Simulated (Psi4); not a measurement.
Psi4 was given this input:
```
memory 2 GB

molecule {
0 3
S    -1.45879303    0.08719683    0.13906637
C    -0.01719280   -0.12418751   -0.58484434
S     1.46524033   -0.04062651    0.08025026
}

set {
  basis def2-tzvpd
  reference uks
}

energy('cam-b3lyp')
print_variables()
```

**Question.** What does this run give for the nuclear repulsion energy, dipole moment, total energy?

**Answer.** 
```
Item                               Result
------------------------  ---------------
nuclear repulsion energy      108.7258 Eh
dipole moment                      0.50 D
total energy              -1668.857390 Ry
```

These values belong to the state on which the SCF converged, which isn't shown to be the lowest.
